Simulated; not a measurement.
Input (RPA@PBE/def2-QZVPP):
A basis named .json is the Basis Set Exchange file of that set.

Input:
```yaml
crystal:
  periodic: [false, false, false]
  atoms:
    - {symbol: In, position_ang: [0.20099291, 0.09424525, 0.34696298]}
    - {symbol: O, position_ang: [0.76554669, 0.25239686, -1.69724385]}
    - {symbol: H, position_ang: [-0.00728376, -0.07963176, -2.17159121]}
    - {symbol: O, position_ang: [-1.71788303, -0.70887872, -0.22809625]}
    - {symbol: H, position_ang: [-2.22267804, -0.88653031, 0.57312617]}
basis:
  gaussian:
    orbitals: def2-QZVPP.json
hamiltonian:
  xc: pbe
total_charge: -1
magnetization: {spin_polarized: false}
correlation: {method: rpa, electrons: outside_noble_gas}
```

End of the output:

```
integrals: 0.64 GiB planned
1618 factors; integrals over basis functions are off by at most 7.0e-4 eV
mean field: 1.53 GiB planned
mean field evaluation 1: about -9298.8403 eV, gradient 3.7e1 eV
mean field evaluation 2: about -9298.8424 eV, gradient 3.7e1 eV
mean field evaluation 4: about -9300.6476 eV, gradient 1.8e1 eV
mean field evaluation 8: about -9301.2612 eV, gradient 2.3e-1 eV
mean field evaluation 16: about -9301.2611 eV, gradient 1.6e-5 eV
mean field evaluation 32: about -9246.0567 eV, gradient 8.1e1 eV
mean field -9301.26110110 eV, -341.8150408442 hartree, gradient 4.6e-6 eV, S^2 0.000000; 1 other end points of the search recorded, 0 dependent functions left out
11 core orbitals not correlated, not the lowest: weight in the atoms' cores, before any rotation towards them, 0.955 or more for the frozen orbitals, at most 0.038 for the correlated occupied ones
reference -9256.97479887 eV, -340.1875492554 hartree; 9, 9 occupied and 236, 236 virtual orbitals, 1618 factors
Total energy: -9283.55093072 eV, -341.1642040870 hartree
```
